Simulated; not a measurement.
**Nudged elastic band run: AlFH$_{5}$N$_{2}$**

Input file:

```yaml
crystal:
  periodic: [false, false, false]
  atoms:
    - { symbol: Al, position_ang: [-0.01327, 0.054011, -0.277666] }
    - { symbol: F, position_ang: [-0.034531, 0.200234, 1.372334] }
    - { symbol: "N", position_ang: [1.550263, 0.091776, -1.088899] }
    - { symbol: H, position_ang: [1.704882, 0.010477, -2.081929] }
    - { symbol: H, position_ang: [2.430118, 0.194918, -0.606278] }
    - { symbol: "N", position_ang: [-1.554833, -0.13644, -1.109157] }
    - { symbol: H, position_ang: [-2.447192, -0.158998, -0.638992] }
    - { symbol: H, position_ang: [-1.682675, -0.235096, -2.104445] }
    - { symbol: H, position_ang: [0.047239, -0.020882, 4.81503] }
magnetization:
  spin_polarized: true
  initial_magnetization: 1
basis:
  gaussian: { orbitals: def2-mTZVP }
hamiltonian:
  xc: pbe0
neb:
  order_check: false
  images: 7
  f_tol: 0.05
  max_iterations: 60
  final_atoms:
    - { symbol: Al, position_ang: [0.11008598, -0.99629772, -0.99476789] }
    - { symbol: F, position_ang: [-0.39135252, 0.24677376, 2.34831917] }
    - { symbol: "N", position_ang: [1.57339234, -0.04477245, -1.31289421] }
    - { symbol: H, position_ang: [2.38577859, -0.38913288, -1.80327606] }
    - { symbol: H, position_ang: [1.79583439, 0.82515546, -0.84480933] }
    - { symbol: "N", position_ang: [-1.22362694, -0.09193111, -0.12312322] }
    - { symbol: H, position_ang: [-2.12654307, -0.54325907, -0.02855504] }
    - { symbol: H, position_ang: [-1.3928678, 0.86802778, -0.41180791] }
    - { symbol: H, position_ang: [-0.73069997, 0.12543623, 1.4509125] }
  initial_path:
    images:
      - { positions_ang: [[-0.01327, 0.054011, -0.277666], [-0.034531, 0.200234, 1.372334], [1.550263, 0.091776, -1.088899], [1.704882, 0.010477, -2.081929], [2.430118, 0.194918, -0.606278], [-1.554833, -0.13644, -1.109157], [-2.447192, -0.158998, -0.638992], [-1.682675, -0.235096, -2.104445], [0.047239, -0.020882, 4.81503]] }
      - { positions_ang: [[-0.01001522, 0.04133814, -0.2082568], [-0.02659795, 0.15942979, 1.51416961], [1.578577, 0.07177713, -1.05620836], [1.81472493, -0.21794123, -1.85980868], [2.34793224, 0.37904573, -0.76765353], [-1.58149953, -0.11195289, -1.07227542], [-2.41492565, -0.33501715, -0.69163229], [-1.7425238, 0.01442986, -1.97948185], [0.03432898, -0.00110939, 4.40114533]] }
      - { positions_ang: [[-0.00676044, 0.02866529, -0.13884761], [-0.0186649, 0.11862558, 1.65600521], [1.606891, 0.05177827, -1.02351772], [1.92456786, -0.44635947, -1.63768836], [2.26574648, 0.56317346, -0.92902906], [-1.60816607, -0.08746578, -1.03539384], [-2.38265929, -0.51103629, -0.74427257], [-1.8023726, 0.26395573, -1.8545187], [0.02141895, 0.01866321, 3.98726066]] }
      - { positions_ang: [[-0.00350566, 0.01599243, -0.06943841], [-0.01073185, 0.07782137, 1.79784082], [1.63520501, 0.0317794, -0.99082708], [2.0344108, -0.6747777, -1.41556804], [2.18356072, 0.7473012, -1.09040459], [-1.6348326, -0.06297867, -0.99851226], [-2.35039294, -0.68705544, -0.79691286], [-1.8622214, 0.51348159, -1.72955556], [0.00850893, 0.03843582, 3.57337598]] }
      - { positions_ang: [[-0.00025089, 0.00331958, -2.922e-05], [-0.0027988, 0.03701716, 1.93967642], [1.66351901, 0.01178053, -0.95813644], [2.14425373, -0.90319593, -1.19344773], [2.10137496, 0.93142893, -1.25178012], [-1.66149914, -0.03849156, -0.96163068], [-2.31812658, -0.86307458, -0.84955315], [-1.9220702, 0.76300745, -1.60459241], [-0.00440109, 0.05820842, 3.15949131]] }
      - { positions_ang: [[0.02733333, -0.24658475, -0.24871389], [-0.09993723, 0.08945631, 2.04183711], [1.64098734, -0.00235771, -1.04682588], [2.20463494, -0.77468017, -1.34590481], [2.02498981, 0.90486056, -1.15003742], [-1.55203109, -0.05185145, -0.75200382], [-2.2702307, -0.7831207, -0.64430362], [-1.7897696, 0.78926253, -1.30639628], [-0.18597581, 0.07501538, 2.73234661]] }
      - { positions_ang: [[0.05491755, -0.49648907, -0.49739855], [-0.19707566, 0.14189546, 2.1439978], [1.61845567, -0.01649596, -1.13551532], [2.26501616, -0.64616441, -1.49836189], [1.94860467, 0.87829219, -1.04829472], [-1.44256304, -0.06521133, -0.54237695], [-2.22233483, -0.70316683, -0.43905409], [-1.657469, 0.81551762, -1.00820016], [-0.36755053, 0.09182233, 2.30520191]] }
      - { positions_ang: [[0.08250176, -0.74639339, -0.74608322], [-0.29421409, 0.19433461, 2.24615848], [1.59592401, -0.03063421, -1.22420477], [2.32539738, -0.51764864, -1.65081898], [1.87221953, 0.85172383, -0.94655203], [-1.33309499, -0.07857122, -0.33275009], [-2.17443895, -0.62321295, -0.23380457], [-1.5251684, 0.8417727, -0.71000404], [-0.54912525, 0.10862928, 1.8780572]] }
      - { positions_ang: [[0.11008598, -0.99629772, -0.99476789], [-0.39135252, 0.24677376, 2.34831917], [1.57339234, -0.04477245, -1.31289421], [2.38577859, -0.38913288, -1.80327606], [1.79583439, 0.82515546, -0.84480933], [-1.22362694, -0.09193111, -0.12312322], [-2.12654307, -0.54325907, -0.02855504], [-1.3928678, 0.86802778, -0.41180791], [-0.73069997, 0.12543623, 1.4509125]] }
```

Command:

```bash
$ dft run input.yaml --threads 4 --pin off --max-ram 5120MiB --backend cpu --events-out ev --progress --plain --runs-dir out
```

Output, in part (warnings, iteration lines):

```
NEB end point (image 0): max|allowed force component| = 2.298e-2 eV/Å (the criterion of neb.relax_end_points is 1.000e-2)
NEB end point (image 8): max|allowed force component| = 1.876e-2 eV/Å (the criterion of neb.relax_end_points is 1.000e-2)
NEB iter   1: max|band force component| = 1.260e3 eV/Å  barrier→ = 175.1975 eV  barrier← = 174.8144 eV  Δτ_max = 0.1970 Å  (260 SCF iters)
NEB iter   2: max|band force component| = 8.199e2 eV/Å  barrier→ = 113.7810 eV  barrier← = 113.3979 eV  Δτ_max = 0.1834 Å  (233 SCF iters)
NEB iter   3: max|band force component| = 3.317e2 eV/Å  barrier→ = 42.8679 eV  barrier← = 42.4848 eV  Δτ_max = 0.1830 Å  (228 SCF iters)
NEB iter   4: max|band force component| = 1.561e2 eV/Å  barrier→ = 23.1784 eV  barrier← = 22.7953 eV  Δτ_max = 0.1934 Å  (219 SCF iters)
NEB iter   5: max|band force component| = 1.211e2 eV/Å  barrier→ = 20.1867 eV  barrier← = 19.8036 eV  Δτ_max = 0.2000 Å  (218 SCF iters)
NEB iter   6: max|band force component| = 8.295e1 eV/Å  barrier→ = 14.7703 eV  barrier← = 14.3872 eV  Δτ_max = 0.1664 Å  (223 SCF iters)
NEB iter   7: max|band force component| = 4.540e1 eV/Å  barrier→ = 10.1168 eV  barrier← = 9.7337 eV  Δτ_max = 0.0729 Å  (218 SCF iters)
NEB iter   8: max|band force component| = 4.350e1 eV/Å  barrier→ = 8.9958 eV  barrier← = 8.6127 eV  Δτ_max = 0.0377 Å  (215 SCF iters)
NEB iter   9: max|band force component| = 3.531e1 eV/Å  barrier→ = 7.3843 eV  barrier← = 7.0012 eV  Δτ_max = 0.0377 Å  (220 SCF iters)
NEB iter  10: max|band force component| = 2.786e1 eV/Å  barrier→ = 5.7497 eV  barrier← = 5.3666 eV  Δτ_max = 0.0755 Å  (219 SCF iters)
NEB iter  11: max|band force component| = 1.097e1 eV/Å  barrier→ = 2.6130 eV  barrier← = 2.2299 eV  Δτ_max = 0.1530 Å  (220 SCF iters)
NEB iter  12: max|band force component| = 6.199e0 eV/Å  barrier→ = 1.5463 eV  barrier← = 1.1632 eV  Δτ_max = 0.2000 Å  (217 SCF iters)
NEB iter  13: max|band force component| = 3.685e0 eV/Å  barrier→ = 1.1232 eV  barrier← = 0.7401 eV  Δτ_max = 0.2000 Å  (220 SCF iters)
NEB iter  14: max|band force component| = 2.400e0 eV/Å  barrier→ = 1.0165 eV  barrier← = 0.6334 eV  Δτ_max = 0.1981 Å  (215 SCF iters)
NEB iter  15: max|band force component| = 1.200e1 eV/Å  barrier→ = 3.8527 eV  barrier← = 3.4696 eV  Δτ_max = 0.1014 Å  (226 SCF iters)
NEB iter  16: max|band force component| = 7.948e0 eV/Å  barrier→ = 2.4778 eV  barrier← = 2.0947 eV  Δτ_max = 0.2000 Å  (218 SCF iters)
NEB iter  17: max|band force component| = 6.758e0 eV/Å  barrier→ = 1.7104 eV  barrier← = 1.3273 eV  Δτ_max = 0.0986 Å  (221 SCF iters)
NEB iter  18: max|band force component| = 1.114e0 eV/Å  barrier→ = 1.0204 eV  barrier← = 0.6373 eV  Δτ_max = 0.2000 Å  (214 SCF iters)
NEB iter  19: max|band force component| = 6.977e-1 eV/Å  barrier→ = 1.2190 eV  barrier← = 0.8359 eV  Δτ_max = 0.2000 Å  (221 SCF iters)
NEB iter  20: max|band force component| = 5.583e0 eV/Å  barrier→ = 1.6568 eV  barrier← = 1.2737 eV  Δτ_max = 0.1023 Å  (213 SCF iters)
NEB iter  21: max|band force component| = 1.106e0 eV/Å  barrier→ = 1.2465 eV  barrier← = 0.8634 eV  Δτ_max = 0.1994 Å  (218 SCF iters)
NEB iter  22: max|band force component| = 2.029e0 eV/Å  barrier→ = 1.0813 eV  barrier← = 0.6982 eV  Δτ_max = 0.1009 Å  (221 SCF iters)
NEB iter  23: max|band force component| = 1.656e0 eV/Å  barrier→ = 1.0098 eV  barrier← = 0.6267 eV  Δτ_max = 0.1016 Å  (218 SCF iters)
NEB iter  24: max|band force component| = 1.580e0 eV/Å  barrier→ = 0.9594 eV  barrier← = 0.5763 eV  Δτ_max = 0.2000 Å  (217 SCF iters)
NEB iter  25: max|band force component| = 1.107e0 eV/Å  barrier→ = 0.9052 eV  barrier← = 0.5221 eV  Δτ_max = 0.1982 Å  (213 SCF iters)
NEB iter  26: max|band force component| = 1.007e0 eV/Å  barrier→ = 0.8790 eV  barrier← = 0.4959 eV  Δτ_max = 0.2000 Å  (215 SCF iters)
NEB iter  27: max|band force component| = 2.140e0 eV/Å  barrier→ = 0.9067 eV  barrier← = 0.5236 eV  Δτ_max = 0.1019 Å  (216 SCF iters)
NEB iter  28: max|band force component| = 1.154e0 eV/Å  barrier→ = 0.8556 eV  barrier← = 0.4725 eV  Δτ_max = 0.1015 Å  (221 SCF iters)
NEB iter  29: max|band force component| = 8.195e-1 eV/Å  barrier→ = 0.8026 eV  barrier← = 0.4195 eV  Δτ_max = 0.0997 Å  (219 SCF iters)
NEB iter  30: max|band force component| = 7.036e-1 eV/Å  barrier→ = 0.7993 eV  barrier← = 0.4162 eV  Δτ_max = 0.1001 Å  (218 SCF iters)
NEB iter  31: max|band force component| = 3.728e-1 eV/Å  barrier→ = 0.8141 eV  barrier← = 0.4310 eV  CI = image 5  Δτ_max = 0.1989 Å  (217 SCF iters)
NEB iter  32: max|band force component| = 9.784e-1 eV/Å  barrier→ = 0.7599 eV  barrier← = 0.3768 eV  CI = image 5  Δτ_max = 0.0998 Å  (213 SCF iters)
NEB iter  33: max|band force component| = 6.694e-1 eV/Å  barrier→ = 0.8292 eV  barrier← = 0.4461 eV  CI = image 5  Δτ_max = 0.1005 Å  (223 SCF iters)
NEB iter  34: max|band force component| = 5.347e-1 eV/Å  barrier→ = 0.8609 eV  barrier← = 0.4778 eV  CI = image 5  Δτ_max = 0.1981 Å  (226 SCF iters)
NEB iter  35: max|band force component| = 1.005e0 eV/Å  barrier→ = 0.8066 eV  barrier← = 0.4235 eV  CI = image 5  Δτ_max = 0.1009 Å  (222 SCF iters)
NEB iter  36: max|band force component| = 1.355e0 eV/Å  barrier→ = 0.8592 eV  barrier← = 0.4761 eV  CI = image 5  Δτ_max = 0.2000 Å  (223 SCF iters)
NEB iter  37: max|band force component| = 2.966e0 eV/Å  barrier→ = 1.0840 eV  barrier← = 0.7009 eV  CI = image 5  Δτ_max = 0.1001 Å  (218 SCF iters)
NEB iter  38: max|band force component| = 1.315e0 eV/Å  barrier→ = 1.0068 eV  barrier← = 0.6237 eV  CI = image 5  Δτ_max = 0.2000 Å  (222 SCF iters)
NEB iter  39: max|band force component| = 1.229e0 eV/Å  barrier→ = 1.0185 eV  barrier← = 0.6354 eV  CI = image 5  Δτ_max = 0.2000 Å  (207 SCF iters)
NEB iter  40: max|band force component| = 1.088e0 eV/Å  barrier→ = 1.0190 eV  barrier← = 0.6359 eV  CI = image 5  Δτ_max = 0.2000 Å  (218 SCF iters)
NEB iter  41: max|band force component| = 9.318e-1 eV/Å  barrier→ = 1.0008 eV  barrier← = 0.6177 eV  CI = image 5  Δτ_max = 0.2000 Å  (221 SCF iters)
NEB iter  42: max|band force component| = 8.233e-1 eV/Å  barrier→ = 0.9666 eV  barrier← = 0.5835 eV  CI = image 5  Δτ_max = 0.2000 Å  (222 SCF iters)
NEB iter  43: max|band force component| = 9.962e-1 eV/Å  barrier→ = 0.9818 eV  barrier← = 0.5987 eV  CI = image 5  Δτ_max = 0.2000 Å  (223 SCF iters)
NEB iter  44: max|band force component| = 8.067e-1 eV/Å  barrier→ = 0.9894 eV  barrier← = 0.6063 eV  CI = image 5  Δτ_max = 0.2000 Å  (224 SCF iters)
NEB iter  45: max|band force component| = 1.424e0 eV/Å  barrier→ = 0.9183 eV  barrier← = 0.5352 eV  CI = image 5  Δτ_max = 0.1009 Å  (225 SCF iters)
NEB iter  46: max|band force component| = 4.369e-1 eV/Å  barrier→ = 0.9107 eV  barrier← = 0.5276 eV  CI = image 5  Δτ_max = 0.1019 Å  (224 SCF iters)
NEB iter  47: max|band force component| = 4.705e-1 eV/Å  barrier→ = 0.9115 eV  barrier← = 0.5284 eV  CI = image 5  Δτ_max = 0.0501 Å  (234 SCF iters)
NEB iter  48: max|band force component| = 3.323e-1 eV/Å  barrier→ = 0.9180 eV  barrier← = 0.5349 eV  CI = image 5  Δτ_max = 0.0506 Å  (230 SCF iters)
NEB iter  49: max|band force component| = 3.409e-1 eV/Å  barrier→ = 0.9208 eV  barrier← = 0.5377 eV  CI = image 5  Δτ_max = 0.0502 Å  (229 SCF iters)
NEB iter  50: max|band force component| = 3.175e-1 eV/Å  barrier→ = 0.9206 eV  barrier← = 0.5375 eV  CI = image 5  Δτ_max = 0.0503 Å  (232 SCF iters)
NEB iter  51: max|band force component| = 2.896e-1 eV/Å  barrier→ = 0.9150 eV  barrier← = 0.5319 eV  CI = image 5  Δτ_max = 0.1004 Å  (232 SCF iters)
NEB iter  52: max|band force component| = 2.634e-1 eV/Å  barrier→ = 0.9155 eV  barrier← = 0.5324 eV  CI = image 5  Δτ_max = 0.1009 Å  (232 SCF iters)
NEB iter  53: max|band force component| = 3.110e-1 eV/Å  barrier→ = 0.9179 eV  barrier← = 0.5348 eV  CI = image 5  Δτ_max = 0.2000 Å  (229 SCF iters)
NEB iter  54: max|band force component| = 1.890e0 eV/Å  barrier→ = 0.9674 eV  barrier← = 0.5843 eV  CI = image 5  Δτ_max = 0.1007 Å  (228 SCF iters)
NEB iter  55: max|band force component| = 4.370e-1 eV/Å  barrier→ = 0.9084 eV  barrier← = 0.5253 eV  CI = image 5  Δτ_max = 0.1211 Å  (231 SCF iters)
NEB iter  56: max|band force component| = 3.743e-1 eV/Å  barrier→ = 0.9038 eV  barrier← = 0.5207 eV  CI = image 5  Δτ_max = 0.1233 Å  (224 SCF iters)
NEB iter  57: max|band force component| = 1.676e-1 eV/Å  barrier→ = 0.8985 eV  barrier← = 0.5154 eV  CI = image 5  Δτ_max = 0.1957 Å  (221 SCF iters)
NEB iter  58: max|band force component| = 3.080e-1 eV/Å  barrier→ = 0.8989 eV  barrier← = 0.5158 eV  CI = image 5  Δτ_max = 0.0998 Å  (223 SCF iters)
NEB iter  59: max|band force component| = 3.777e-1 eV/Å  barrier→ = 0.9009 eV  barrier← = 0.5178 eV  CI = image 5  Δτ_max = 0.0501 Å  (227 SCF iters)
NEB iter  60: max|band force component| = 2.116e-1 eV/Å  barrier→ = 0.9019 eV  barrier← = 0.5188 eV  CI = image 5  Δτ_max = 0.0500 Å  (215 SCF iters)
Error: NEB band did not converge after 60 iterations: max|band force component| = 2.12e-1 eV/Å (threshold 5.0e-2); raise `neb.max_iterations` in a new run, which can start from the last band evaluated (`neb.initial_path`, with `crystal.atoms` and `neb.final_atoms` set to its first and last images), …
```

It did not converge within its limit. The band didn't meet its force threshold, so its energies are provisional: the largest band force was still 0.21 eV/Å, and over the last iterations the top stayed at 0.90 eV. Neighbouring images lie up to 2.7 Å apart, so the band is torn or far too coarse. Inner images lie below an end point, which means an intermediate or an end that isn't the lowest structure nearby.

Final band (atoms are numbered from 1 in the order of the input):

| image | path coordinate (Å) | energy (eV) | Al1–F2 (Å) | F2–H9 (Å) |
| --- | --- | --- | --- | --- |
| 0 | 0.00 | 0.00 | 1.66 | 3.45 |
| 1 | 2.70 | 0.11 | 1.66 | 5.72 |
| 2 | 5.40 | 0.01 | 1.66 | 4.63 |
| 3 | 8.09 | 0.00 | 1.66 | 3.50 |
| 4 | 10.79 | -0.13 | 1.66 | 2.33 |
| 5 | 13.49 | 0.90 | 2.54 | 0.93 |
| 6 | 15.85 | 0.23 | 1.97 | 1.13 |
| 7 | 18.20 | -0.97 | 1.75 | 2.18 |
| 8 | 20.56 | 0.38 | 3.60 | 0.97 |

The run took 10 min on 4 threads of Arm Neoverse V2, on a shared host, peak memory 0.25 GiB.
